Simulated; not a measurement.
Mt, 109 electrons, occupied as [Rn] 5f14 6d7 7s2 (a chosen configuration; the ground configuration is not known).

Method: scalar-relativistic Kohn-Sham, PBEsol, spin-polarised, spherical densities, finite nucleus; open shells are filled with parallel spins first (spin-orbit coupling, left out, can overturn this in heavy ions); Fermi nuclear charge, rms radius 6.02 fm (estimated from 0.836 A^(1/3) + 0.57 fm); computed with a radial shooting solver on a logarithmic mesh with Libxc functionals.

Energy parts (eV):
total: -1185862.93
kinetic: 1533529.31
electron-nucleus: -3128542.07
Hartree: 426514.60
exchange-correlation: -17364.78

Orbitals (lengths in bohr, moments of r in powers of bohr; r(90%) holds 90 % of the orbital's charge):
orbital,occ.,eigenvalue (eV),r(90%),<r>,<1/r>,<r^4>
1s up,1,-178414.8,0.0196,0.01033,174.4,7.411e-08
1s down,1,-178414.8,0.0196,0.01033,174.4,7.411e-08
2s up,1,-35832.04,0.0685,0.04336,41.20,9.196e-06
2s down,1,-35831.96,0.0685,0.04336,41.20,9.196e-06
2p up,3,-27450.91,0.0709,0.04307,30.22,0.00001058
2p down,3,-27450.84,0.0709,0.04307,30.22,0.00001058
3s up,1,-9524.184,0.167,0.1129,14.79,0.0003260
3s down,1,-9524.150,0.167,0.1129,14.79,0.0003260
3p up,3,-7278.425,0.182,0.1216,11.81,0.0004642
3p down,3,-7278.391,0.182,0.1216,11.81,0.0004642
3d up,5,-5831.839,0.173,0.1120,10.68,0.0003716
3d down,5,-5831.780,0.173,0.1120,10.68,0.0003716
4s up,1,-2671.774,0.344,0.2410,6.477,0.006126
4s down,1,-2671.705,0.344,0.2410,6.477,0.006126
4p up,3,-1944.116,0.387,0.2684,5.344,0.009653
4p down,3,-1944.052,0.386,0.2684,5.344,0.009653
4d up,5,-1393.350,0.408,0.2771,4.792,0.01175
4d down,5,-1393.275,0.408,0.2771,4.792,0.01175
4f up,7,-870.0226,0.402,0.2640,4.439,0.01092
4f down,7,-869.9513,0.402,0.2640,4.439,0.01092
5s up,1,-668.9229,0.673,0.4785,3.056,0.09091
5s down,1,-668.7622,0.673,0.4785,3.056,0.09092
5p up,3,-428.6607,0.780,0.5508,2.523,0.1634
5p down,3,-428.5182,0.780,0.5508,2.523,0.1633
5d up,5,-231.0564,0.902,0.6252,2.145,0.2890
5d down,5,-230.9116,0.902,0.6250,2.146,0.2883
5f up,7,-50.0243,1.18,0.7768,1.677,0.8774
5f down,7,-49.7064,1.18,0.7741,1.682,0.8579
6s up,1,-112.3272,1.41,1.000,1.356,1.759
6s down,1,-111.6554,1.41,0.9973,1.361,1.734
6p up,3,-51.1818,1.81,1.262,1.037,4.706
6p down,3,-49.9253,1.80,1.256,1.043,4.630
6d up,5,-6.5947,3.03,1.966,0.6600,39.09
6d down,2,-5.0440,3.16,2.016,0.6503,47.48
7s up,1,-8.6428,3.89,2.651,0.4781,99.88
7s down,1,-7.4522,4.04,2.735,0.4629,117.2

The highest occupied level is 6d down at -5.044 eV. Summed over all electrons, <r^2> = 81.66 bohr^2, which gives a Langevin (diamagnetic) susceptibility term of -64.7 x 10^-6 cm^3/mol. The density falls to 0.001 e/bohr^3 at r = 4.52 bohr. The spin density at the nucleus is 7.88 e/bohr^3 (1s -0.38, 2s -5.82, 3s 1.99, 4s 3.21, 5s 0.33, 6s -90.07, 7s 98.61).

Run time: the calculation behind this took 0.4 s on one thread (processor not recorded).
